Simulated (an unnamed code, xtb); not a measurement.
One start relaxed at several levels (xtb for GFN2-xTB, else the unnamed code in def2-SVP; the unnamed code runs restricted): AlGaBr6, start arrangement: direct bond, ends eclipsed.

```xyz
8

Al    -0.3759    -0.7967    -0.8386
Ga     0.3751     0.7950     0.8368
Br    -0.7501     0.3294    -2.9363
Br    -2.4333    -1.8318    -0.1287
Br     1.2916    -2.5076    -1.1561
Br     0.5108     3.0102    -0.1281
Br    -1.1793     0.8401     2.6911
Br     2.5610     0.1615     1.6595
```
Charge 0, spin multiplicity 1.

The start has about C3v symmetry, which a relaxation tends to keep; saddle points are then followed down their imaginary modes, and whether a run stops on one can hang on numerical noise. Bonds are judged by distance (1.2 times the sum of covalent radii, 1.32 for bridging hydrogen, 1.5 where pieces are held stiffly; atoms across a flat four-ring of two O, N, S or halogen bridges, and doubly bridged s-block atoms, are not joined).

| level | first stationary point | lowering from it (kcal/mol) | final structure | point group | Al–Br bonds (Å) | Br–Ga bonds (Å) | lowest mode (cm⁻¹) | rough cost (core-s, shared machine) |
|---|---|---|---|---|---|---|---|---|
| GFN2-xTB | saddle of order 2, 23i, 23i cm⁻¹ (smaller imaginary values count as noise) | 16.9 | three-dimensional, 8 bonds (1 Al with 4 neighbours, 4 Br with 1 neighbour, 2 Br with 2 neighbours, 1 Ga with 4 neighbours) | C2v | 2.239 to 2.488 | 2.284 to 2.577 | 7 | - |
| PBE | no bound minimum reached, the pieces drift apart (imaginary modes left, in cm⁻¹: 18i, 17i; the symmetry of the start may hold them in an orientation that does not bind) | 0.0 | separated AlBr3 + Br3Ga (closest contact Br···Br 4.7 Å), [Br][Al]([Br])[Br].[Br][Ga]([Br])[Br] | C3v | 2.249 | 2.285 | - | 600 |
| PBE0 | no bound minimum reached, the pieces drift apart (imaginary modes left, in cm⁻¹: 16i, 16i; the symmetry of the start may hold them in an orientation that does not bind) | 0.0 | separated AlBr3 + Br3Ga (closest contact Br···Br 5.0 Å), [Br][Al]([Br])[Br].[Br][Ga]([Br])[Br] | C3v | 2.232 | 2.265 | - | 2000 |

PBE: Another start of this set ends 22.3 kcal/mol lower at this level (three-dimensional, 8 bonds (1 Al with 4 neighbours, 4 Br with 1 neighbour, 2 Br with 2 neighbours, 1 Ga with 4 neighbours); C2v).
PBE, PBE0: Distances between the pieces and their soft modes are only loosely converged.
PBE0: Another start of this set ends 23.5 kcal/mol lower at this level (three-dimensional, 8 bonds (1 Al with 4 neighbours, 4 Br with 1 neighbour, 2 Br with 2 neighbours, 1 Ga with 4 neighbours); C2v).
